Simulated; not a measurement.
Reactions of `CO[SiH](C)[SiH3]`.

Program: an electronic-structure code. Geometries: PBE0-D4/def2-TZVP. ΔE: electronic, gas phase. CCSD(T)/CBS adds triple-zeta CCSD(T) − MP2 to the extrapolated MP2 energy (def2 sets, frozen cores). This one scheme is used for every species. DFT in def2-TZVPP. def2 core potentials past Kr. For Ge, Sb, Se outer-core shells are correlated without core-valence functions, which leaves a few kJ/mol of doubt a bond. Scalar relativity is left out up to krypton. Each species was taken in one conformer, which may not be the lowest.

| reaction | CCSD/CBS(def2) (kJ/mol) | MP2/CBS(def2) (kJ/mol) | r2SCAN-D4 (kJ/mol) |
| --- | --- | --- | --- |
| `CO[SiH](C)[SiH3]` + `N[CH2][GeH3]` → `[SiH3]N[CH2][GeH3]` + `CO[SiH2]C` | -52 | -58 | -44 |
| `CO[SiH](C)[SiH3]` + `O[BH][AlH2]` → `[AlH2][BH]O[SiH3]` + `CO[SiH2]C` | -89 | -93 | -78 |
| `CO[SiH](C)[SiH3]` + `N=C=[Se]` → `CN=C=[Se]` + `C[SiH](O)[SiH3]` | -46 | -48 | -38 |
| `CO[SiH](C)[SiH3]` + `O[Si]S` → `[SiH3]O[Si]S` + `CO[SiH2]C` | -109 | -113 | -98 |
| `CO[SiH](C)[SiH3]` + `CB(O)F` → `CB(F)O[SiH3]` + `CO[SiH2]C` | -93 | -96 | -82 |
| `CO[SiH](C)[SiH3]` + `O[SiH2]O[Si](O)(O)O` → `CO[SiH](C)O[Si](O)(O)O` + `O[SiH2][SiH3]` | 0 | 3 | -1 |
| `CO[SiH](C)[SiH3]` + `[BH2][GeH2][OH]` → `[BH2][GeH2][O]C` + `CO[SiH2][SiH3]` | 99 | 107 | 100 |
| `CO[SiH](C)[SiH3]` + `[SbH3]` → `C[SiH]([SiH3])[SbH2]` + CH₃OH | 45 | 35 | 46 |
| `CO[SiH](C)[SiH3]` + `CS[SiH2]O` → `CS[SiH2]O[SiH3]` + `CO[SiH2]C` | -112 | -116 | -101 |

Give the CCSD(T)/CBS values in the same order. (An estimate is asked.)

The calculation gave: -50, -86, -42, -105, -89, 1, 100, 41, -109 kJ/mol.

Largest T1 diagnostic: 0.016, for `N=C=[Se]`.

Wall-clock times of runs on species here (4 to 19 atoms): PBE0-D4/def2-TZVPP single point (24 runs), 0.35 to 8 s each on 2 to 6 threads, plus one NVIDIA H100 GPU for 3 of the runs; PBE0-D4/def2-TZVP vibrational analysis (19 runs), 3.5 s to 5.2 min each on 2 to 4 threads. They ran on various AMD EPYC, Arm Neoverse and Intel Xeon processors (where recorded). Some hosts and some GPUs were shared, so the times are rough. The program was a development build.
